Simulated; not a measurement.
`FB(F)[CH2][SbH2]` + `C[SeH]` → `C[Se]B(F)F` + `[CH3][SbH2]` at 400 K and 1 bar (ligand exchange at a B–C bond).

Isolated molecules relaxed with PBE0-D4/def2-TZVP; ΔE leaves out vibrations. CBS: MP2 limit from def2 TZ/QZ plus the TZ coupled-cluster correction, frozen cores. def2 core potentials past Kr. For Sb, Se outer-core shells are correlated without core-valence functions, which leaves a few kJ/mol of doubt a bond. Scalar relativity is left out up to krypton. Each species was taken in one conformer, which may not be the lowest.

| species | CCSD(T)/CBS energy (Eh) | H − E (kJ/mol) | S (J/(mol·K)) |
| --- | --- | --- | --- |
| `FB(F)[CH2][SbH2]` | -504.97662 | 164.7 | 393.8 |
| `C[SeH]` | -2441.15625 | 135.4 | 284.5 |
| `C[Se]B(F)F` | -2665.08866 | 154.8 | 374.6 |
| `[CH3][SbH2]` | -281.05548 | 151.3 | 304.9 |

H − E and S are ideal-gas, rigid-rotor, harmonic terms from PBE0-D4/def2-TZVP, for one conformer and one mirror image of each species. 1 Eh = 2625.50 kJ/mol, R = 8.31446 J/(mol·K).

**Question.** By hand: ΔE, ΔH, ΔS and ΔG.

**Answer.** ΔE = (-2665.08866) + (-281.05548) − (-504.97662) − (-2441.15625) = -0.01127 Eh = -29.6 kJ/mol. Δ(H − E) = 154.8 + 151.3 − 164.7 − 135.4 = 6.0, so ΔH = -23.6 kJ/mol. ΔS = 374.6 + 304.9 − 393.8 − 284.5 = 1.2 J/(mol·K). ΔG = -23.6 − 400 × (1.2)/1000 = -24.1 kJ/mol.

**Question.** By hand: the equilibrium constant, and the temperature at which ΔG would vanish if ΔH and ΔS stayed fixed.

**Answer.** log₁₀ K = −ΔG/(RT ln 10) = 3.1. ΔH and −TΔS have one sign here, so there is no such temperature. One of them is within its doubt of zero, so this could turn.

The number of gas molecules stays the same, so ΔS is small and ΔH decides. A doubt of 5 kJ/mol in ΔE shifts log₁₀ K by 0.7 here. Other conformers and mirror images would add mixing entropy, several J/(mol·K) or more a flexible species. Modes under 60 cm⁻¹, often nearly free rotors, make the harmonic entropy too high. These are equilibria of isolated gas molecules and say nothing of rates. Largest T1 diagnostic: 0.013 (customary marks: 0.02 for closed shells, 0.045 for open ones).

Wall times of runs on species here (6 to 9 atoms): PBE0-D4/def2-TZVP relaxation (4 runs), 7 to 42 s each; PBE0-D4/def2-TZVP vibrational analysis (4 runs), 37 s to 2 min each. They ran on 2 to 4 threads of Arm Neoverse V1 (where recorded). Some hosts were shared, and the program was a development build.
